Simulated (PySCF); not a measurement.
Labels have come off several samples. The candidates:

A. `C/C=C(/[SiH2]F)C(F)(F)F`
B. SMILES [C@@H]1([SiH3])[C@](C(F)(F)F)(F)C1
C. 3,5-dimethyl-1,2-azaphosphinine (as named in the source) (SMILES Cc1cnpc(C)c1)
D. SMILES Cc1cc(CF)[nH]c1F

Spectrum 1. 13C{1H} NMR (computed): δ 133.5 (C), 82.0 (C), 17.0 (CH2), 7.4 (CH).

Spectrum 2. 13C{1H} NMR (computed): δ 163.8 (CH), 134.1 (C), 133.2 (C), 21.8 (CH3).

Spectrum 3. 13C{1H} NMR (computed): δ 153.1 (C), 120.3 (C), 115.0 (CH), 100.3 (C), 81.3 (CH2), 10.0 (CH3).

Spectrum 4. 13C{1H} NMR (computed): δ 187.0 (C), 159.3 (CH), 146.1 (CH), 133.6 (C), 23.3 (CH3), 22.4 (CH3).

PySCF 2.14 calculation with coordinates at the GFN2-xTB level and shielding tensors at PBE0/pcSseg-1 (GIAO); no relativistic terms, fast rotation and ring inversion assumed for equivalent nuclei, single conformer, in vacuum.

Shifts are taken against calculated references (same method and geometry level): TMS for 13C (186.93 ppm). Splittings of carbon signals by F and P are missing where no couplings were computed. Shifts are as computed. Against solution values, carbons near 30 ppm lie about +3 ppm off and those near 130 ppm about +5 ppm. Of 1211 compounds with measured shifts, 218 miss one by over three times the rms of a fit or turn the order of signals round; such compounds aren't used in these exercises.

Problem. Match each spectrum to its structure.

Solution. 1–B, 2–A, 3–D, 4–C.

- Spectrum 1 (B): 4 13C signals; δC 133.5 is a CF3 carbon; δC 82.0 is a three-membered-ring carbon.
- Spectrum 2 (A): 4 13C signals; δC 163.8 is an alkene CH; δC 134.1 is a CF3 carbon.
- Spectrum 3 (D): 6 13C signals; δC 153.1 is an aromatic carbon bearing fluorine; δC 81.3 is an sp3 CH2 bonded to F, on an aromatic ring.
- Spectrum 4 (C): 6 13C signals; δC 159.3 is an aromatic CH next to a ring nitrogen; δC 23.3 is a methyl carbon on an aromatic ring.

Timing: 4 timed runs behind this (PBE0/pcSseg-1 NMR shielding; inputs of 15 to 16 atoms) took 23 to 52 s of wall time each, on one thread of Arm Neoverse V2 (where recorded). Some hosts were shared with other jobs.
